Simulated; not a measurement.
A set of 12 reactions (substitution), with CCSD(T)/CBS values in kJ/mol:

| reaction | ΔE |
| --- | --- |
| `CCB(C)O` + CH₃SH → `CCSC` + `CBO` | 38.8 |
| `O=C(O)C(F)(F)F` + CH₃SH → `CSC(=O)O` + `FC(F)F` | -39.6 |
| `S=CCB1C[SiH2]1` + CH₃OH → `COC=S` + `CB1C[SiH2]1` | -6.8 |
| `CCOCCCl` + `[OH][AlH2]` → `[AlH2][O]CCCl` + `CCO` | 15.9 |
| `C[CH](C)[Al]([CH3])[Br]` + `[OH][Sn][Cl]` → `CC(C)[O][Sn][Cl]` + `[CH3][AlH][Br]` | 42.2 |
| `C[SiH](F)[SiH2]N` + `[SiH3]N[SiH2]Cl` → `CN([SiH3])[SiH2]Cl` + `N[SiH2][SiH2]F` | 87.7 |
| `CC(C)(C)c1cccnc1` + NH₃ → `Nc1cccnc1` + `CC(C)C` | 24.3 |
| `C=C[SiH](C)O` + `N[SiH]([SiH3])S` → `CS[SiH](N)[SiH3]` + `C=C[SiH2]O` | 57.8 |
| `C=CC(=O)O` + `CCO` → `C=CC(=O)OCC` + H₂O | -19.8 |
| `COB(C)O` + `COB(O)O` → `COB(O)OC` + `COBO` | 102.1 |
| `CCC(C)CO` + CH₃SH → `CSCO` + `CCCC` | -1.3 |
| `C=C(F)C(F)=C(F)F` + `C=N` → `C=NC(=C)F` + `FC=C(F)F` | -2.8 |

Computed with an electronic-structure code on PBE0-D4/def2-TZVP structures; ΔE is electronic, products minus reactants. CCSD(T)/CBS is the MP2 limit (def2-TZVPP, def2-QZVPP) plus CCSD(T) − MP2 in def2-TZVPP, frozen cores. This one scheme is used for every species. DFT in def2-TZVPP. Elements past krypton have def2 core potentials. For Br, Sn outer-core shells are correlated without core-valence functions, which leaves a few kJ/mol of doubt a bond. Scalar relativity is left out up to krypton. Each species was taken in one conformer, which may not be the lowest.

Question: Give the mean, mean absolute and largest difference (level minus CCSD(T)/CBS, kJ/mol) for: PBE-D4, r2SCAN-D4, ωB97M-V, B2PLYP, PBE, PBE0, MP2/def2-TZVPP, CCSD/def2-TZVPP, CCSD(T)/def2-TZVPP, HF/def2-QZVPP, MP2/def2-QZVPP, SCS-MP2/def2-QZVPP, MP2/CBS(def2), CCSD/CBS(def2). (Best estimate.)

Answer: Computed: 
```tsv
level	mean	mean absolute	largest
PBE-D4	-5.4	6.6	-23.2
r2SCAN-D4	-3.1	5.6	-20.6
ωB97M-V	-0.5	3.1	-9.4
B2PLYP	-3.9	5.2	-20.5
PBE	-6.0	8.5	-35.5
PBE0	-3.5	6.6	-29.7
MP2/def2-TZVPP	0.8	2.3	6.5
CCSD/def2-TZVPP	0.7	3.1	6.7
CCSD(T)/def2-TZVPP	0.2	2.1	3.8
HF/def2-QZVPP	-4.7	8.7	-30.9
MP2/def2-QZVPP	0.6	2.6	6.6
SCS-MP2/def2-QZVPP	-1.2	1.6	-3.8
MP2/CBS(def2)	0.5	3.4	-8.0
CCSD/CBS(def2)	0.5	1.5	-4.6
```

The largest T1 diagnostic in the set is 0.017, for `COC=S` (customary mark 0.02).

CCSD(T)/CBS is a level of theory with its own doubt, and the functionals carry their triple-zeta basis error, so these figures describe this set and don't rank the functionals.

Wall times of runs on species here (3 to 23 atoms): PBE-D4/def2-TZVPP single point (45 runs), 0.25 to 7 s each on 2 to 8 threads, plus one NVIDIA H100 GPU for 8 of the runs; B97M-V/def2-TZVPP single point (41 runs), 0.55 to 19 s each on 2 to 8 threads, plus one NVIDIA H100 GPU for 5 of the runs; CCSD(T)/def2-QZVPP single point (9 runs), 1.4 to 87 s each on 2 to 4 threads, plus one NVIDIA H100 GPU for one of the runs; PBE0-D4/def2-TZVP vibrational analysis (39 runs), 0.8 s to 5.1 min each on 2 to 8 threads, plus one NVIDIA H100 GPU for 3 of the runs. They ran on various AMD EPYC, Arm Neoverse and Intel Xeon processors (where recorded). Some hosts and some GPUs were shared, so the times are rough. The program was a development build.
